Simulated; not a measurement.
A set of 12 reactions (group exchange), with CCSD(T)/CBS values in kJ/mol:

```json
{"reaction": "`[F][In]([F])[SiH3]` + `CC(F)Br` → `[CH3][In]([F])[SiH3]` + `FC(F)Br`", "ΔE": "119.9"}
{"reaction": "`C[Se][Hf]([Cl])([Cl])[Cl]` + `CC` → `CC[Se][Hf]([Cl])([Cl])[Cl]` + CH₄", "ΔE": "-17.1"}
{"reaction": "`C[NH][GeH2][NH]C` + `CCCl` → `C[NH][GeH2][Cl]` + `CCNC`", "ΔE": "-71.5"}
{"reaction": "`F/C=C(\\F)CF` + CH₄ → `CC/C(F)=C\\F` + H–F", "ΔE": "-56.8"}
{"reaction": "`C[Se][SiH2]Cl` + `[OH][AlH2]` → `C[Se][AlH][OH]` + `[SiH3]Cl`", "ΔE": "-52.3"}
{"reaction": "`BSB(O)Cl` + `C=CCF` → `OB(Cl)CF` + `BSC=C`", "ΔE": "62.3"}
{"reaction": "`O=C1OC1[SiH3]` + `[SiH3]CS` → `[SiH3]C([SiH3])S` + `O=C1CO1`", "ΔE": "-9.0"}
{"reaction": "`C=C=[C]([AlH2])[SiH3]` + `[SiH3]S` → `[AlH2][SiH2]S` + `C=C=C[SiH3]`", "ΔE": "38.9"}
{"reaction": "`F[CH2][AlH][F]` + `[CH3][GaH][NH2]` → `[CH3][Ga]([NH2])[CH2]F` + `[F][AlH2]`", "ΔE": "-0.1"}
{"reaction": "`[OH][AlH][NH][SiH3]` + `CC(=N)O` → `N=C(O)[SiH3]` + `C[NH][AlH][OH]`", "ΔE": "135.5"}
{"reaction": "`CN[SiH](N)F` + SiH₄ → `CN[SiH](N)[SiH3]` + H–F", "ΔE": "175.2"}
{"reaction": "`C[O][Sc]([Cl])[Cl]` + CH₄ → `[CH3][Sc]([Cl])[Cl]` + CH₃OH", "ΔE": "214.6"}
```

Program: an electronic-structure code. Geometries: PBE0-D4/def2-TZVP. ΔE: electronic, gas phase. CBS: MP2 limit from def2 TZ/QZ plus the TZ coupled-cluster correction, frozen cores. This one scheme is used for every species. Double bonds are as drawn, so ΔE can hold a change between cis and trans. Functionals use def2-TZVPP. def2 core potentials past Kr. For Br, Ga, Ge, Hf, In, Sc, Se outer-core shells are correlated without core-valence functions, which leaves a few kJ/mol of doubt a bond. Scalar relativity is left out up to krypton. Each species was taken in one conformer, which may not be the lowest. Close contacts that the SMILES don't draw, and that count in the energies: H···Hf 2.67 Å in `CC[Se][Hf]([Cl])([Cl])[Cl]`.

**Question.** Give the mean, mean absolute and largest difference (level minus CCSD(T)/CBS, kJ/mol) for: PBE-D4, r2SCAN-D4, ωB97X-V, ωB97M-V, B2PLYP, PBE, r2SCAN, PBE0, CCSD(T)/def2-TZVPP, HF/def2-QZVPP, MP2/def2-QZVPP, SCS-MP2/def2-QZVPP, MP2/CBS(def2), CCSD/CBS(def2). (Best estimate.)

**Answer.** The program gave:
| level | mean | mean absolute | largest |
| --- | --- | --- | --- |
| PBE-D4 | -4.2 | 8.4 | -22.9 |
| r2SCAN-D4 | 1.0 | 4.4 | 16.0 |
| ωB97X-V | 1.1 | 3.8 | 14.6 |
| ωB97M-V | 1.3 | 4.5 | 11.6 |
| B2PLYP | 3.1 | 5.8 | 13.7 |
| PBE | -3.3 | 9.4 | -16.7 |
| r2SCAN | 1.3 | 5.1 | 17.2 |
| PBE0 | -2.4 | 7.1 | -14.5 |
| CCSD(T)/def2-TZVPP | -0.3 | 2.3 | -11.3 |
| HF/def2-QZVPP | 8.3 | 12.0 | 38.3 |
| MP2/def2-QZVPP | 1.7 | 4.4 | 14.1 |
| SCS-MP2/def2-QZVPP | 3.0 | 3.2 | 11.8 |
| MP2/CBS(def2) | 1.6 | 4.6 | 13.5 |
| CCSD/CBS(def2) | 0.7 | 1.9 | 4.9 |

The largest T1 diagnostic in the set is 0.017, for `O=C1CO1` (customary mark 0.02).

CCSD(T)/CBS is a level of theory with its own doubt, and the functionals carry their triple-zeta basis error, so these figures describe this set and don't rank the functionals.

Wall-clock times of runs on species here (2 to 15 atoms): PBE-D4/def2-TZVPP single point (45 runs), 0.2 to 33 s each on 2 to 4 threads, plus one NVIDIA H100 GPU for 3 of the runs; r2SCAN-D4/def2-TZVPP single point (45 runs), 0.5 to 60 s each on 2 to 4 threads, plus one NVIDIA H100 GPU for 3 of the runs; B97M-V/def2-TZVPP single point (39 runs), 0.45 s to 3.9 min each on 2 to 4 threads, plus one NVIDIA H100 GPU for one of the runs; CCSD(T)/def2-QZVPP single point (10 runs), 0.75 s to 4.8 min each on 2 to 4 threads, plus one NVIDIA H100 GPU for 2 of the runs; PBE0-D4/def2-TZVP relaxation (45 runs), 0.76 s to 4.8 min each on 2 to 4 threads, plus one NVIDIA H100 GPU for 4 of the runs; PBE0-D4/def2-TZVP vibrational analysis (38 runs), 1.2 s to 3.7 min each on 2 to 4 threads, plus one NVIDIA H100 GPU for one of the runs. They ran on various AMD EPYC, Arm Neoverse and Intel Xeon processors (where recorded). Some hosts and some GPUs were shared, and the program was a development build.
